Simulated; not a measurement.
Au(PMe3)H (C₃H₁₀AuP). The state is a singlet with charge 0. Geometry PBE0-D4/def2-SVP, basis def2-TZVP.

| run | HOMO (eV) | LUMO (eV) |
| --- | --- | --- |
| A | -5.70 | -0.56 |
| B | -6.47 | -0.15 |
| C | -6.33 | -0.38 |
| D | -7.77 | 0.62 |
| E | -5.49 | -0.85 |

In the def2 sets Au takes a core potential; there is no spin–orbit coupling. B3LYP takes the VWN-RPA correlation. No other spin state of charge 0 was run.

**Question.** The runs used B3LYP, CAM-B3LYP, PBE, PBE0, r2SCAN. Estimate which is which.

**Answer.** A r2SCAN (0 % exact exchange); B PBE0 (25 % exact exchange); C B3LYP (20 % exact exchange); D CAM-B3LYP (range-separated); E PBE (0 % exact exchange). Exact exchange lowers occupied and raises empty levels; among semilocal functionals meta-GGAs tend to open the gap a little, and such runs are hard to tell apart. The gap grows from 4.64 eV (PBE) to 8.39 eV (CAM-B3LYP).

Cost: 5 timed runs behind this (inputs of 15 atoms) took 3.3 to 6 s of wall time each (median 4 s), on 4 threads of Arm Neoverse V1. For example: PBE0-D4/def2-TZVP single point, 4 s. The hosts were shared with other jobs. The program was a development build.
